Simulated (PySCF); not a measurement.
# How methods differ on the ionisation energy of Po

Po [Xe] 4f14 5d10 6s2 6p4 (3P) → Po⁺ [Xe] 4f14 5d10 6s2 6p3 (4S), as a difference of total energies. Calculation: PySCF 2.14, in ANO-RCC-VTZP (8s7p5d3f2g, 93 functions); scalar relativity by spin-free X2C-1e. Correlated levels: valence: [Xe] 4f14 5d10 frozen; valence and next inner shell: [Kr] 4d10 4f14 frozen. The calculations carry no spin-orbit coupling.

Question: Order these methods by the ionisation energy they give, lowest first.
A. UHF
B. M06-2X
C. LDA
D. r2SCAN0

Answer: A (7.296 eV), B (8.099 eV), D (8.309 eV), C (8.653 eV).

Spin-orbit coupling is strong in these open shells (close to jj coupling). The scalar numbers leave it out and a first-order estimate fails, so it can dominate the gap to the real levels.

Errors of the correlated levels include the incompleteness of this basis and the frozen core.

For comparison: 8.418 eV (measured; NIST Atomic Spectra Database, ionization energies).
